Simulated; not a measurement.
Ac33+, 56 electrons, occupied as [Kr] 4d10 4f10 (the NIST ground configuration). Calculated with a radial shooting solver on a logarithmic mesh with Libxc functionals: Dirac Kohn-Sham, LDA (Slater exchange, Perdew-Wang correlation), spin-unpolarised, spherical densities, point nucleus; open shells are shared between the two j in proportion to 2j + 1.

Normalised radial functions P(r) = r R(r) (large component), r in bohr:

| r | 5s1/2 | 5p1/2 |
|---|---|---|
| 0.0005648 | 0.1082 | 0.0158 |
| 0.0007295 | 0.1290 | 0.0198 |
| 0.0009499 | 0.1539 | 0.0251 |
| 0.001227 | 0.1812 | 0.0318 |
| 0.001585 | 0.2114 | 0.0408 |
| 0.002064 | 0.2445 | 0.0531 |
| 0.002666 | 0.2766 | 0.0691 |
| 0.003444 | 0.3055 | 0.0906 |
| 0.004485 | 0.3268 | 0.1204 |
| 0.005793 | 0.3320 | 0.1588 |
| 0.007483 | 0.3124 | 0.2085 |
| 0.009666 | 0.2574 | 0.2703 |
| 0.01259 | 0.1531 | 0.3447 |
| 0.01626 | 0.0027 | 0.4196 |
| 0.021 | -0.1847 | 0.4801 |
| 0.02735 | -0.3776 | 0.4960 |
| 0.03533 | -0.4944 | 0.4248 |
| 0.04563 | -0.4542 | 0.2304 |
| 0.05942 | -0.1845 | -0.1009 |
| 0.07676 | 0.2508 | -0.4660 |
| 0.09915 | 0.6376 | -0.6854 |
| 0.1291 | 0.6397 | -0.5236 |
| 0.1668 | 0.0852 | 0.0670 |
| 0.2154 | -0.6986 | 0.7591 |
| 0.2805 | -0.9683 | 0.9318 |
| 0.3624 | -0.2384 | 0.2168 |
| 0.4681 | 0.9691 | -0.9253 |
| 0.6095 | 1.5917 | -1.5578 |
| 0.7873 | 1.1894 | -1.2207 |
| 1.017 | 0.4760 | -0.5231 |
| 1.324 | 0.0897 | -0.1084 |
| 1.711 | 0.0076 | -0.0103 |

5s1/2 (empty): eigenvalue -1124.5 eV, 4 radial nodes at r = 0.0163, 0.0667, 0.171, 0.382 bohr, <r> = 0.617 bohr, 90 % of the charge inside 0.859 bohr. 5p1/2 (empty): eigenvalue -1060.4 eV, 3 radial nodes at r = 0.0553, 0.163, 0.381 bohr, <r> = 0.627 bohr, 90 % of the charge inside 0.878 bohr.

The run behind this took 0.12 s on one thread (processor not recorded).
